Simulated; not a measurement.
Reactions of `NB(O)[SiH2]F`.

Isolated molecules relaxed with PBE0-D4/def2-TZVP; ΔE leaves out vibrations. CCSD(T)/CBS adds triple-zeta CCSD(T) − MP2 to the extrapolated MP2 energy (def2 sets, frozen cores). This one scheme is used for every species. DFT in def2-TZVPP. No spin–orbit coupling; open shells (•) take unrestricted orbitals. For Ge outer-core shells are correlated without core-valence functions, which leaves a few kJ/mol of doubt a bond. Scalar relativity is left out up to krypton. One conformer a species, not always the lowest.

| reaction | PBE-D4 (kcal/mol) | ωB97X-V (kcal/mol) | B2PLYP (kcal/mol) | CCSD(T)/CBS(def2) (kcal/mol) |
| --- | --- | --- | --- | --- |
| `NB(O)[SiH2]F` + `C=C` → `C=CB(N)[SiH2]F` + H₂O | 23.5 | 25.6 | 25.9 | 23.6 |
| `NB(O)[SiH2]F` + HCl → `NB(O)Cl` + `F[SiH3]` | -23.2 | -26.0 | -27.2 | -26.2 |
| `NB(O)[SiH2]F` → `N[B]O`• + `F[SiH2]`• | 87.7 | 93.2 | 87.5 | 92.2 |
| `NB(O)[SiH2]F` + `C1=CC1` → `NB(O)C1C=C1` + `F[SiH3]` | -1.7 | -4.0 | -4.8 | -5.4 |
| `NB(O)[SiH2]F` + CH₃NH₂ → `CNB(N)O` + `F[SiH3]` | -19.7 | -23.1 | -24.1 | -23.9 |
| `NB(O)[SiH2]F` + `O=CO` → `O=CO[SiH2]F` + `NBO` | -22.2 | -27.2 | -29.0 | -28.8 |
| `NB(O)[SiH2]F` → `NBO` + `F[SiH]` | 44.2 | 45.1 | 40.6 | 42.5 |
| `NB(O)[SiH2]F` + `[OH][GeH3]` → `F[SiH2][O][GeH3]` + `NBO` | -31.1 | -36.3 | -38.2 | -37.6 |

Largest T1 diagnostic: 0.016, for `O=CO`.

Wall-clock times of runs on species here (2 to 13 atoms): PBE-D4/def2-TZVPP single point (19 runs), 0.25 to 3.5 s each; PBE0-D4/def2-TZVP vibrational analysis (16 runs), 0.8 s to 2.5 min each. They ran on 2 to 4 threads of various AMD EPYC, Arm Neoverse and Intel Xeon processors (where recorded). Some hosts were shared with other jobs. The program was a development build.
